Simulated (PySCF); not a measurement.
A GIAO shielding run with PySCF 2.14 (density fitting, non-relativistic, gas phase) on SMILES CC(C)(C)c1ccc[s+]c1, [C₉H₁₃S]+:

```
{"job": {"kind": "nmr", "xc": "PBE0", "basis": "pcSseg-1"}, "charge": 1, "multiplicity": 1}
C     -1.938127    -0.968817     0.622986
C     -1.012521     0.133875     0.105511
C     -1.187594     1.377705     0.990754
C     -1.398715     0.457258    -1.346306
C      0.452962    -0.265548     0.131092
C      1.415451     0.651183    -0.318344
C      2.781110     0.404166    -0.343795
C      3.344260    -0.778366     0.072505
S      2.444704    -2.074667     0.667192
C      0.854538    -1.505721     0.586170
H     -2.964761    -0.616845     0.575004
H     -1.727622    -1.214843     1.661084
H     -1.873807    -1.866063     0.011934
H     -0.878017     1.168985     2.012149
H     -2.235962     1.660652     1.005646
H     -0.619014     2.226959     0.623705
H     -1.240454    -0.406590    -1.987789
H     -0.832724     1.293314    -1.746264
H     -2.451833     0.719673    -1.385491
H      1.079823     1.615307    -0.669235
H      3.439936     1.179616    -0.709662
H      4.411499    -0.937896     0.038413
H      0.132116    -2.226355     0.937202
```

Hardware: 1 thread of an Arm Neoverse V1, shared host. The job also computes population analyses, field gradients.

Problem. How large is the calculation?

Solution. 82 electrons, 242 basis functions and 1270 auxiliary functions.

Problem. How long does it take?

Solution. 59 s of wall time, with 14 SCF cycles and 5 response iterations. Times on a shared host scatter by some tens of per cent.
